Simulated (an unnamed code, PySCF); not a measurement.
Gas-phase reaction 5 R1 + R2 → P1 + P2 + 2 P3 + 2 P4, each structure at its B3LYP-D3(BJ)/def2-TZVP stationary point, reached from a drawn start (curvature not checked).
P1: CH4 (SMILES C), charge 0, multiplicity 1.
R1, H2 (SMILES [H][H]) (charge 0, multiplicity 1):
| atom | x (Å) | y (Å) | z (Å) |
|---|---|---|---|
| H | 0.0000 | 0.0000 | 0.3720 |
| H | 0.0000 | 0.0000 | -0.3720 |
P2: H2O (SMILES O), charge 0, multiplicity 1.
P3: HCl (SMILES Cl), charge 0, multiplicity 1.
P4: SiH4 (SMILES [SiH4]), charge 0, multiplicity 1.
R2: CH6Cl2OSi2 (SMILES C[Si](Cl)(Cl)O[SiH3]), charge 0, multiplicity 1.

P less R. No zero-point or thermal terms. One arrangement of each flexible species, with no search for the lowest.

Correlated levels freeze the cores. CBS: X⁻³ extrapolation of the correlation energy, Hartree–Fock from the larger set.

The values were computed with the unnamed code (Gaussian basis) for Hartree–Fock, density functionals and correlated methods; PySCF for M06-2X and the D3/D4 terms. Each number belongs to the level named beside it.

Question: Estimate the reaction energy that revPBE-D3(BJ)/def2-TZVPP returns for this input.

Answer: 73.0 kcal/mol

Question: Predict the reaction energy from M06-2X/def2-TZVPP.

Answer: 83.3 kcal/mol

Question: Estimate the reaction energy that MP2/CBS(cc-pV(T+d)Z, cc-pV(Q+d)Z) + ΔCCSD(T)/cc-pV(T+d)Z returns for this input.

Answer: 75.6 kcal/mol

The unnamed code is an electronic-structure program.
